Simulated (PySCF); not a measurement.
Positional isomers: norbornane mercapto+boryl. Gas-phase values, no solvent. One relaxed conformer stands for each flexible species; it need not be the lowest. Strings in code marks are SMILES.

The HOMO from two functionals at the same geometries (PBE0-D3(BJ)/def2-SVP), both in PySCF: PBE-D3(BJ)/def2-TZVP and ωB97X-D3(BJ)/def2-TZVP. 

```tsv
species	PBE-D3(BJ)/def2-TZVP (eV)	ωB97X-D3(BJ)/def2-TZVP (eV)
`B[C@@]12CC[C@@H](C1)[C@@H](S)C2`	-5.46	-9.12
`B[C@]12CC[C@H](CC1)[C@@H]2S`	-5.52	-9.19
`B[C@]12CC[C@](S)(CC1)C2`	-5.45	-9.09
`S[C@@]12C[C@H]([C@@H](C1)CC2)B`	-5.46	-9.11
```

Over these rows, drawn at random from the members with no instability flagged (it was tested for open shells, ions and some series alone), PBE minus ωB97X-D3(BJ): mean +3.66 eV, from +3.64 eV to +3.68 eV.
